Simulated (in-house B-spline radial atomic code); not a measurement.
A calculation on Bk⁴⁺ (an excited or competing configuration): its settings, and results tabulated from the run. All numbers are computed (Dirac-Hartree-Fock, average of the jj configuration; Fermi nucleus of rms radius 5.81532 fm) with a radial B-spline atomic code at the basis-set limit, not measured.

In the input, a minus or plus after the letter marks the j = l - 1/2 or j = l + 1/2 subshell.

Command:
```bash
python run_scf.py task.json out
```
Settings (nuclear radius in fm, mass in u):
```
Z                97
configuration    1s2 2s2 2p6 3s2 3p6 3d10 4s2 4p6 4d10 4f14 5s2 5p6 5d10 5f-6 6s2 6p6 7d-1
hamiltonian      dirac
method           hf
spin_polarised   False
nucleus          fermi
rms_radius       5.81532
atomic_mass      247.07031
speed_of_light   137.035999084
```

Output (hartree, bohr):
```
 radial grid: 77 intervals, B-splines of order 8, outer radius 52.1277 bohr

 iter        energy (Eh)    residual
    1      -32157.849353    2.19e+00
    2      -32174.906471    4.99e-01
    3      -32179.527595    1.55e-01
    4      -32179.950194    5.76e-02
    5      -32180.007085    1.75e-02
    6      -32180.011869    3.86e-03
    7      -32180.012171    6.94e-04
    8      -32180.012185    1.18e-04
    9      -32180.012185    1.01e-05
   10      -32180.012185    1.92e-06
   11      -32180.012185    8.26e-08

 total energy                    -32180.01219
 kinetic                           40550.2080
 electron-nucleus                 -83942.6967
 electron-electron                 11212.4765

 first-order corrections (not in the total)
   Gaunt                            51.0871
   retardation                      -5.3520
   frequency dependence             -1.3017
   self-energy                      42.8249
   Uehling                         -11.6231
   Wichmann-Kroll                    0.6553
   recoil                            0.0395

 orbital      occ     eigenvalue          <r>       <r^2>       <1/r>       r_max    small
 1s1/2      2.000     -4873.3882    0.0126022 0.000224827     135.015    0.007362  1.44e-01
 2s1/2      2.000      -937.9979    0.0520079  0.00327972     34.5675     0.04469  3.44e-02
 2p1/2      2.000      -905.3319    0.0418308  0.00223586     34.5192     0.03144  3.45e-02
 2p3/2      4.000      -721.5374    0.0527291  0.00339183     24.2242       0.041  2.86e-02
 3s1/2      2.000      -245.6739      0.13565   0.0212331     12.5065      0.1265  1.19e-02
 3p1/2      2.000      -230.7964     0.127136   0.0189972     12.4075      0.1168  1.19e-02
 3p3/2      4.000      -187.4313     0.146581   0.0250179     9.68818      0.1355  1.01e-02
 3d3/2      4.000      -164.3207     0.126205   0.0187022     9.56965      0.1039  9.97e-03
 3d5/2      6.000      -155.8128     0.131842    0.020283     9.05278      0.1089  9.55e-03
 4s1/2      2.000       -67.8397      0.29342   0.0973126     5.35429      0.2808  4.39e-03
 4p1/2      2.000       -60.9750     0.290994   0.0964945     5.24501      0.2764  4.29e-03
 4p3/2      4.000       -49.2242     0.327479    0.121864      4.3392      0.3116  3.66e-03
 4d3/2      4.000       -38.3630     0.322425    0.119772     4.15729      0.2989  3.43e-03
 4d5/2      6.000       -36.2142      0.33317    0.127618     3.97516       0.309  3.27e-03
 4f5/2      6.000       -21.9254       0.3179    0.117597      3.7193      0.2599  2.92e-03
 4f7/2      8.000       -21.2766     0.323729    0.121794     3.64469      0.2648  2.84e-03
 5s1/2      2.000       -17.6240     0.604851    0.408662     2.38757       0.577  1.44e-03
 5p1/2      2.000       -14.8266     0.626471    0.440462     2.27293      0.5911  1.34e-03
 5p3/2      4.000       -11.7718     0.699948    0.549303     1.94827      0.6598  1.13e-03
 5d3/2      4.000        -7.6648     0.773862     0.67926     1.72261      0.7049  9.16e-04
 5d5/2      6.000        -6.9076     0.795642    0.717242     1.66266      0.7254  8.74e-04
 5f5/2      6.000        -2.4816      1.05552     1.30681      1.2269      0.8649  5.05e-04
 6s1/2      2.000        -4.3281      1.29915     1.87947     1.03284       1.205  3.77e-04
 6p1/2      2.000        -3.3843      1.39959     2.18806    0.953424       1.288  3.32e-04
 6p3/2      4.000        -2.7295      1.59913      2.8496    0.806888       1.462  2.50e-04
 7d3/2      1.000        -0.7701       4.4558     22.0131    0.287118       4.322  4.31e-05
```

Run time, properties included: 1.9 s on 1 thread of Arm Neoverse V1, on a shared host.

For the Dirac Hamiltonian the kinetic term is c α·p + (β - 1)c².
